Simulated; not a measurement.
The numbers below are computed, except where a source is named.
The nitrogen ion N+, 6 electrons, occupied as [He] 2s2 3s2 (not the ground configuration).

Level of theory: scalar-relativistic Kohn-Sham, r2SCAN, spin-polarised, spherical densities, finite nucleus; meta-GGA in the generalised Kohn-Sham scheme; Fermi nuclear charge, rms radius 2.5582 fm (a radial shooting solver on a logarithmic mesh with Libxc functionals).

Energy parts (hartree):
total: -52.40560
kinetic: 52.34904
electron-nucleus: -116.99441
Hartree: 17.81284
exchange-correlation: -5.57308

Orbitals (lengths in bohr, moments of r in powers of bohr; r(90%) holds 90 % of the orbital's charge):
[
 {"orbital": "1s", "occ.": "2", "eigenvalue (hartree)": "-16.00371", "<r^4>": "0.01299", "<r>": "0.2283", "<1/r>": "6.665", "r(90%)": "0.408"},
 {"orbital": "2s", "occ.": "2", "eigenvalue (hartree)": "-1.85100", "<r^4>": "3.899", "<r>": "1.121", "<1/r>": "1.292", "r(90%)": "1.73"},
 {"orbital": "3s", "occ.": "2", "eigenvalue (hartree)": "-0.39044", "<r^4>": "254.1", "<r>": "3.390", "<1/r>": "0.4000", "r(90%)": "4.95"}
]

The highest occupied level is 3s at -10.624 eV. The density falls to 0.001 e/bohr^3 at r = 4.75 bohr. Summed over all electrons, <r^2> = 29.13 bohr^2, which gives a Langevin (diamagnetic) susceptibility term of -23.1 x 10^-6 cm^3/mol.

Run time: the calculation behind this took 0.07 s of wall time on one thread (processor not recorded).
